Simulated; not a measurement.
A set of 12 reactions (redistribution), with CCSD(T)/CBS values in kJ/mol:

| reaction | ΔE |
| --- | --- |
| `[SiH3][CH2][AlH][SiH2]Cl` + `[NH2][AlH][CH2][SiH3]` → `[SiH3][CH2][AlH][SiH3]` + `[NH2][AlH][CH2][SiH2]Cl` | -15.5 |
| `[SiH3][O][Al]([SH])[Cl]` + `[SiH3][SiH2]Cl` → `[SiH3][O][Al]([Cl])[Cl]` + `[SiH3][SiH2]S` | -8.4 |
| `C[O][Al]([OH])[SH]` + `C[CH2][Cd][NH2]` → `C[CH2][Al]([SH])[O]C` + `[NH2][Cd][OH]` | 99.0 |
| `OB(F)[NH][AlH2]` + `[SiH3]O[SiH3]` → `OBF` + `[AlH2][NH][SiH2]O[SiH3]` | 18.7 |
| `O[SiH2][SiH](O)F` + `C=[CH][ZnH]` → `C=C[Si@@H](O)[Si@@H](O)F` + `[ZnH2]` | -16.5 |
| `[BH2][AlH][OH]` + `[F][Zn][Br]` → `[OH][AlH][Zn][F]` + `BBr` | -29.5 |
| `BCBC` + `C[CH2][Cd][CH2]C` → `BCBCC` + `C[CH2][Cd][CH3]` | -10.3 |
| `[CH3][Ge]([OH])([OH])[OH]` + `C=N/C([SiH3])=C\Cl` → `[CH3][Ge]([OH])([OH])[Cl]` + `C=N/C([SiH3])=C\O` | -24.4 |
| `[OH][GaH][SiH2]F` + `CBCCO` → `O[SiH2][GaH][OH]` + `CBCCF` | 27.8 |
| `C[BH][GaH2]` + `CC(=O)[SeH]` → `[BH2][GaH2]` + `C[Se]C(C)=O` | 47.3 |
| `F[Si](F)(Cl)Cl` + `SC[SiH2][SbH2]` → `F[Si](F)(S)Cl` + `ClC[SiH2][SbH2]` | 55.8 |
| `OB(F)[NH][AlH2]` + `F[SiH2][SiH3]` → `OB(F)[SiH3]` + `F[SiH2][NH][AlH2]` | 34.6 |

Calculated with an electronic-structure code (gas phase, PBE0-D4/def2-TZVP geometries, no zero-point term in ΔE). CBS: MP2 limit from def2 TZ/QZ plus the TZ coupled-cluster correction, frozen cores. This one scheme is used for every species. Double bonds are as drawn, so ΔE can hold a change between cis and trans. Functionals use def2-TZVPP. B3LYP here is the variant with VWN-RPA as its local correlation; programs differ in this. def2 core potentials past Kr. For Br, Cd, Ga, Ge, Sb, Se outer-core shells are correlated without core-valence functions, which leaves a few kJ/mol of doubt a bond. Scalar relativity is left out up to krypton. One conformer a species, not always the lowest. Close contacts that the SMILES don't draw, and that count in the energies: Cl···Al 2.50 Å in `[SiH3][CH2][AlH][SiH2]Cl`.

Task: Give the mean, mean absolute and largest difference (level minus CCSD(T)/CBS, kJ/mol) for: PBE-D4, r2SCAN-D4, PBE0-D4, B3LYP-D4, B2PLYP, PBE, r2SCAN, B3LYP, HF/def2-TZVPP, MP2/def2-TZVPP, CCSD(T)/def2-TZVPP, MP2/def2-QZVPP, SCS-MP2/def2-QZVPP, HF/CBS(def2). (Estimate.)

Result: Computed: 
```tsv
level	mean	mean absolute	largest
PBE-D4	-2.9	7.1	-25.2
r2SCAN-D4	-1.2	4.7	-14.1
PBE0-D4	-1.3	5.2	-11.8
B3LYP-D4	-2.1	4.2	-13.7
B2PLYP	-0.6	2.9	-10.9
PBE	-2.2	6.8	-25.3
r2SCAN	-0.9	4.6	-14.2
B3LYP	-1.1	4.6	-13.8
HF/def2-TZVPP	1.3	8.7	26.7
MP2/def2-TZVPP	0.9	3.6	13.2
CCSD(T)/def2-TZVPP	0.2	1.6	-5.7
MP2/def2-QZVPP	0.8	3.1	9.2
SCS-MP2/def2-QZVPP	0.6	2.1	5.9
HF/CBS(def2)	1.6	8.9	32.0
```

The largest T1 diagnostic in the set is 0.016, for `[OH][AlH][Zn][F]` (customary mark 0.02).

CCSD(T)/CBS is a level of theory with its own doubt, and the functionals carry their triple-zeta basis error, so these figures describe this set and don't rank the functionals.

Wall times of runs on species here (3 to 15 atoms): PBE-D4/def2-TZVPP single point (47 runs), 0.85 to 4.8 s each on 2 to 4 threads, plus one NVIDIA H100 GPU for 3 of the runs; B3LYP-D4/def2-TZVPP single point (47 runs), 1.1 to 11 s each on 2 to 4 threads, plus one NVIDIA H100 GPU for 3 of the runs; MP2/def2-QZVPP single point (37 runs), 4.6 to 47 s each on 2 to 4 threads, plus one NVIDIA H100 GPU for 3 of the runs; PBE0-D4/def2-TZVP vibrational analysis (35 runs), 9 s to 3.3 min each on 2 to 4 threads, plus one NVIDIA H100 GPU for 4 of the runs. They ran on various AMD EPYC, Arm Neoverse and Intel Xeon processors (where recorded). Some hosts and some GPUs were shared, so the times are rough. The program was a development build.
